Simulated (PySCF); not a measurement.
## Inner-shell spinors of the heavy atoms in `[SnH3][n]1nccn1`, C2H5N3Sn

Cartesian coordinates in Å; atom numbers follow the order of the lines, from 1:
```xyz
11

Sn    2.620    0.311   -0.196
N     0.536    0.377   -0.045
N    -0.255    0.249   -1.097
C    -1.484    0.278   -0.590
C    -1.378    0.426    0.803
N    -0.088    0.483    1.116
H     2.967    0.968   -1.727
H     3.038   -1.337   -0.065
H     3.179    1.249    1.109
H    -2.363    0.197   -1.227
H    -2.151    0.493    1.566
```

Method: core levels at PBE0/pcJ-1 (dyall-v2z on Sn), no solvent, Gaussian nuclear model, PBE0-D3(BJ)/def2-SVP geometry; PySCF 2.14.0.

Spinor energies are not binding energies: they lack relaxation and carry the functional's self-interaction error, while the splittings of deep shells compare well with spectra.

(1) List the spinor energies −ε of Sn1 between 25 eV and 9 keV with their spin–orbit splittings (two-component X2C with spin–orbit coupling (screened-nuclear two-electron part)).

(2) What binding energies does ΔSCF with one localised hole give?

## Answers

(1) 
| shell | −ε (eV) | splitting (eV) |
| --- | --- | --- |
| 2s | 4410.4 |  |
| 2p1/2 | 4116.5 | 230.22 |
| 2p3/2 | 3886.3 |  |
| 3s | 862.0 |  |
| 3p1/2 | 742.4 | 42.51 |
| 3p3/2 | 699.9 |  |
| 3d3/2 | 489.2 | 8.64 |
| 3d5/2 | 480.5 |  |
| 4s | 141.31 |  |
| 4p1/2 | 101.02 | 7.67 |
| 4p3/2 | 93.35 |  |
| 4d3/2 | 30.00 | 1.07 |
| 4d5/2 | 28.93 |  |

(2) 
| atom | line | binding energy (eV) | −ε less binding energy (eV) | partner line (eV) |
| --- | --- | --- | --- | --- |
| Sn1 | 3d5/2 | 491.25 | -10.73 | 3d3/2 499.89 |

−ε falls short of the binding energy where the functional's self-interaction lifts the orbital by more than relaxation lowers the ion. The partner line adds the orbital splitting. Absolute values are off by a few eV, shifts between compounds are better.

The PySCF run behind this (11 atoms in its input) needed 2.4 min of wall time on one thread of Arm Neoverse V2, with a peak memory of 1.5 GiB. The host was shared, so the time is rough.
